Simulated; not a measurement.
Values are calculated unless marked as measured or tabulated.
Question: Ra2.5+, configuration [Ar] 3d10 4s1.5 4p6 4d10 4f14 5s2 5p6 5d10 6s2 6p6 (fractional occupations, a model configuration). Code: a radial shooting solver on a logarithmic mesh with Libxc functionals. Model: Dirac Kohn-Sham, PBEsol, spin-unpolarised, spherical densities, finite nucleus; Fermi nuclear charge, rms radius 5.7211 fm. Some entries of the table are withheld. Estimate them.

orbital,occ.,eigenvalue (eV),r(max) (bohr),<r> (bohr)
1s1/2,2,-103907.2,(1),0.01457
2s1/2,2,-19108.44,0.05192,0.06048
2p1/2,2,-18416.04,0.03743,0.04922
2p3/2,4,-15342.21,0.04586,0.05890
3s1/2,2,-4764.926,0.1462,0.1573
3p1/2,2,-4447.165,0.1357,0.1480
3p3/2,4,-3747.384,0.1525,0.1655
3d3/2,4,-3230.067,0.1177,0.1431
3d5/2,6,-3084.848,0.1222,0.1484
4s1/2,1.5,-1191.737,0.3264,0.3434
4p1/2,2,(2),0.3227,0.3424
4p3/2,4,(3),0.3558,0.3779
4d3/2,4,-641.2270,0.3445,0.3767
4d5/2,6,-607.8699,0.3542,0.3876
4f5/2,6,(4),0.3047,0.3824
4f7/2,8,(5),0.3090,0.3879
5s1/2,2,-265.7107,0.6868,0.7279
5p1/2,2,-212.4624,0.7101,0.7620
5p3/2,4,-172.4308,0.7819,0.8420
5d3/2,4,-94.5347,0.8590,(6)
5d5/2,6,-88.7555,0.8837,(7)
6s1/2,2,-53.9680,1.498,(8)
6p1/2,2,-39.3436,1.652,1.840
6p3/2,4,-33.0395,1.843,2.056

Answer: 
(1) 1s1/2 r(max) (bohr): 0.008787
(2) 4p1/2 eigenvalue (eV): -1049.976
(3) 4p3/2 eigenvalue (eV): -870.9751
(4) 4f5/2 eigenvalue (eV): -307.1337
(5) 4f7/2 eigenvalue (eV): -298.7880
(6) 5d3/2 <r> (bohr): 0.9643
(7) 5d5/2 <r> (bohr): 0.9942
(8) 6s1/2 <r> (bohr): 1.639

Run time: the run behind this needed 0.18 s of wall time on one thread (processor not recorded).
